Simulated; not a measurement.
Program: an electronic-structure code.

The input (input.yaml):

```yaml
accuracy: low
crystal:
  lattice:
    - [7.3, 0.0, 0.0]
    - [3.65, 6.321985, 0.0]
    - [0.0, 0.0, 20.73415]
  atoms:
    - { symbol: "Y", position: [0.0, 0.0, 0.0482296] }
    - { symbol: "Y", position: [0.5, 0.0, 0.0482296] }
    - { symbol: "Y", position: [0.0, 0.5, 0.0482296] }
    - { symbol: "Y", position: [0.5, 0.5, 0.0482296] }
    - { symbol: "Y", position: [-0.1666667, 0.3333333, 0.1865075] }
    - { symbol: "Y", position: [0.3333333, 0.3333333, 0.1865075] }
    - { symbol: "Y", position: [-0.1666667, 0.8333333, 0.1865075] }
    - { symbol: "Y", position: [0.3333333, 0.8333333, 0.1865075] }
    - { symbol: "Y", position: [0.0, 0.0, 0.3247854] }
    - { symbol: "Y", position: [0.5, 0.0, 0.3247854] }
    - { symbol: "Y", position: [0.0, 0.5, 0.3247854] }
    - { symbol: "Y", position: [0.5, 0.5, 0.3247854] }
    - { symbol: S, position: [0.6724441, 0.1552167, 0.5399086] }
    - { symbol: H, position: [0.7497066, -0.051875, 0.5495545] }
    - { symbol: H, position: [0.8606449, 0.1404348, 0.5495545] }
basis:
  ecutwfc: 420.0
kpoints:
  mp_grid: { grid: [2, 2, 1] }
hamiltonian:
  xc: lda
scf:
  occupations: { method: fermi_dirac, width: 0.15 }
  lower_state_search: "off"
  max_iter: 80
md:
  timestep: 0.5
  n_steps: 25
  ensemble: nve
  initial_velocities: zero
  seed: 244625
  initial_site_velocities:
    - { site: 12, velocity: [0.0, 0.0, -0.007525] }
    - { site: 13, velocity: [0.0, 0.0, -0.007525] }
    - { site: 14, velocity: [0.0, 0.0, -0.007525] }
  constraints: [{ sites: [0, 1, 2, 3] }]
  friction: 0.01
```

Run as:

```bash
$ dft run input.yaml --threads 2 --pin off --max-ram 5120MiB --backend cpu --events-out ev --progress --plain --runs-dir out
```

Question: Does this input run?

Answer: The input was rejected before any iteration.

```
Error: invalid value for `md.friction`: only applies to ensemble: nvt_langevin or npt_langevin — drop it or switch ensemble
```

The LDA dynamics run behind this (15 atoms in its input) lasted 0.02 s of wall time on 2 threads of AMD EPYC 9R45 (Zen 5). The host was shared with other jobs. The program was a development build.
